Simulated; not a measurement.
All-electron atom: Rh3+ in [Kr] 4d6.

Calculated with a radial shooting solver on a logarithmic mesh with Libxc functionals: scalar-relativistic Kohn-Sham, PBE, spin-polarised, spherical densities, finite nucleus; open shells are filled with parallel spins first (spin-orbit coupling, left out, can overturn this in heavy ions); Fermi nuclear charge, rms radius 4.4945 fm.

Energy parts (hartree):
part                        energy
total                  -4781.96429
kinetic                 4952.45193
electron-nucleus      -11486.87214
Hartree                 1889.96564
exchange-correlation    -137.50973

Orbitals (lengths in bohr, moments of r in powers of bohr; <r^-3> diverges for s and p1/2; r(90%) holds 90 % of the orbital's charge):
| orbital | occ. | eigenvalue (hartree) | <r^-3> | r(90%) | <r^2> | <r^4> |
|---|---|---|---|---|---|---|
| 1s down | 1 | -847.9747 | - | 0.0585 | 0.001438 | 5.367e-06 |
| 1s up | 1 | -847.9744 | - | 0.0585 | 0.001438 | 5.367e-06 |
| 2s up | 1 | -124.1068 | - | 0.219 | 0.02374 | 0.0009693 |
| 2s down | 1 | -124.0810 | - | 0.219 | 0.02374 | 0.0009691 |
| 2p up | 3 | -111.3644 | 3244 | 0.201 | 0.01869 | 0.0006945 |
| 2p down | 3 | -111.3450 | 3245 | 0.201 | 0.01869 | 0.0006942 |
| 3s up | 1 | -23.28616 | - | 0.576 | 0.1747 | 0.04694 |
| 3s down | 1 | -23.27333 | - | 0.576 | 0.1746 | 0.04685 |
| 3p up | 3 | -19.09852 | 565.0 | 0.588 | 0.1772 | 0.05078 |
| 3p down | 3 | -19.08380 | 564.7 | 0.588 | 0.1771 | 0.05064 |
| 3d up | 5 | -12.40622 | 76.56 | 0.588 | 0.1640 | 0.05099 |
| 3d down | 5 | -12.38291 | 76.53 | 0.588 | 0.1638 | 0.05073 |
| 4s up | 1 | -4.40202 | - | 1.41 | 1.073 | 1.721 |
| 4s down | 1 | -4.28743 | - | 1.41 | 1.067 | 1.704 |
| 4p up | 3 | -3.21171 | 90.77 | 1.57 | 1.295 | 2.602 |
| 4p down | 3 | -3.09123 | 91.97 | 1.57 | 1.291 | 2.602 |
| 4d up | 5 | -1.50069 | 7.826 | 2.10 | 2.179 | 8.346 |
| 4d down | 1 | -1.38065 | 7.761 | 2.15 | 2.251 | 9.126 |
| 5s up | 0 | -1.11542 | - | 3.49 | 6.639 | 63.66 |
| 5s down | 0 | -1.05250 | - | 3.57 | 6.944 | 69.83 |
| 5p up | 0 | -0.85014 | 12.72 | 4.06 | 8.961 | 116.5 |
| 5p down | 0 | -0.80081 | 11.65 | 4.17 | 9.433 | 129.7 |

The highest occupied level is 4d down at -37.569 eV. The electron density at the nucleus is 1.238e+05 e/bohr^3 (large components only). Spin moment in Bohr magnetons: 4. Summed over all electrons, <r^2> = 26.26 bohr^2, which gives a Langevin (diamagnetic) susceptibility term of -20.8 x 10^-6 cm^3/mol. For comparison, the ionisation energy in NIST's Atomic Spectra Database is 42 eV (theoretical). In exact Kohn-Sham theory the highest level is minus the ionisation energy, but local and semilocal functionals leave it too shallow, through self-interaction and a potential that decays too fast; potentials with the right tail come closer. The density falls to 0.001 e/bohr^3 at r = 3.17 bohr.

Time and hardware: the calculation behind this took 0.25 s of wall time on one thread (processor not recorded).
